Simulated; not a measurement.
The gradient vanishes at this geometry of ammonia borane (point group C3v).

```xyz
8

B     -0.8550    -0.0001     0.0343
N      0.8200     0.0000    -0.0329
H     -1.2263    -0.0029    -1.1236
H     -1.1548     1.0168     0.6303
H     -1.1545    -1.0141     0.6353
H      1.1520     0.0036    -1.0000
H      1.2092    -0.8271     0.4252
H      1.2093     0.8235     0.4314
```
Charge 0, spin multiplicity 1.

Question: Is this stationary point a minimum or a saddle point for PBE/def2-TZVP, restricted? Give the evidence from the Hessian.

Answer: First-order saddle, 256i cm⁻¹. Modes (cm⁻¹): 256i, 648, 667, 668, 987, 988 (the lowest ones). The imaginary mode moves all six hydrogens, twisting NH3 against BH3 about the B–N bond. Stepping along it and relaxing lowers the energy by 2.14 kcal/mol: the bonds are kept (that point against this one: another conformation, H–B–N–H torsions 60° against 0/120°), and the point group is then C3v (minimum).
